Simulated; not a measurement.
Values are calculated unless marked as measured or tabulated.
N2+, 5 electrons, occupied as [He] 2s2 2p1.

Code: a radial shooting solver on a logarithmic mesh with Libxc functionals. Model: Dirac Kohn-Sham, SOGGA, spin-unpolarised, spherical densities, finite nucleus; open shells are shared between the two j in proportion to 2j + 1; Fermi nuclear charge, rms radius 2.5582 fm.

Energy parts (eV):
| part | energy |
|---|---|
| total | -1432.772 |
| kinetic | 1431.354 |
| electron-nucleus | -3213.530 |
| Hartree | 498.011 |
| exchange-correlation | -148.607 |

Orbitals (lengths in bohr, moments of r in powers of bohr; r(max) is where P^2 peaks; r(90%) holds 90 % of the orbital's charge):
orbital      occ.  eigenvalue (eV)     <r>    <r^4>  r(max)  r(90%)
1s1/2           2        -421.9241  0.2299  0.01340  0.1486   0.412
2s1/2           2         -48.8545   1.173    4.733  0.9592    1.83
2p1/2    0.333333         -37.2523   1.140    5.360  0.8636    1.88
2p3/2    0.666667         -37.2228   1.141    5.374  0.8643    1.88

The highest occupied level is 2p3/2 at -37.223 eV. The density falls to 0.001 e/bohr^3 at r = 2.69 bohr. The electron density at the nucleus is 213.2 e/bohr^3. Summed over all electrons, <r^2> = 5.012 bohr^2, which gives a Langevin (diamagnetic) susceptibility term of -3.97 x 10^-6 cm^3/mol. For comparison, the ionisation energy in NIST's Atomic Spectra Database is 47.445 eV (semi-empirical). In exact Kohn-Sham theory the highest level is minus the ionisation energy, but local and semilocal functionals leave it too shallow, through self-interaction and a potential that decays too fast; potentials with the right tail come closer.

Beside tabulated values, note that spin-unpolarised runs miss the spin-polarisation part of the exchange energy of open shells.

Time and hardware: the calculation behind this took 0.08 s on one thread (processor not recorded).
